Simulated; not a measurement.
Coupled-cluster diagnostics for WS2(NMe2)2 (C₄H₁₂N₂S₂W).

Geometry of the singlet (PBE-D4/def2-SVP):

```
atom    x (Å)    y (Å)    z (Å)
  W1  -0.2802   1.3089  -0.0571
  S2  -0.0385   2.6504   1.6280
  S3  -1.0228   2.3073  -1.8305
  N4  -1.5347  -0.1111   0.4344
  C5  -2.5574  -0.7016  -0.4184
  C6  -1.4400  -0.7510   1.7414
  H7  -2.3414  -1.7776  -0.6198
  H8  -2.6167  -0.1671  -1.3835
  H9  -3.5551  -0.6480   0.0772
 H10  -0.6645  -0.2663   2.3654
 H11  -2.4103  -0.6757   2.2860
 H12  -1.1857  -1.8324   1.6422
 N13   1.4535   0.4923  -0.4561
 C14   1.6759  -0.1932  -1.7242
 C15   2.5888   0.3948   0.4517
 H16   2.5650   0.2307  -2.2471
 H17   0.8024  -0.0797  -2.3945
 H18   1.8591  -1.2820  -1.5662
 H19   2.3948   0.9598   1.3813
 H20   2.8017  -0.6674   0.7183
 H21   3.5062   0.8093  -0.0284
```

In the def2 sets W takes a core potential; there is no spin–orbit coupling. Correlated methods freeze 16 core orbitals; core or outer-core shells of W are correlated, in sets that lack core-valence functions.

(1) Estimate the CCSD(T) correlation energy, the shares of MP2 and (T), T1 and the reference's ⟨S²⟩ for: charge 0, singlet, own geometry in def2-TZVP; and the rough time on 2 threads of AMD EPYC 7R13 on a shared host and a share (18 GiB) of an NVIDIA H100 80GB HBM3.

## Answers

(1) 
| state | basis | correlation (eV) | MP2 share (%) | (T) share (%) | T1 | ⟨S²⟩ (pure) | wall time |
| --- | --- | --- | --- | --- | --- | --- | --- |
| charge 0, singlet, own geometry | def2-TZVP | -55.251 | 94.6 | 5.4 | 0.018 | 0.00 (0.00) | 74 s |
Customary marks for T1 are 0.02 (closed shells), 0.045 (open shells) and about 0.05 (3d metals). T1 stays under 0.02 throughout.
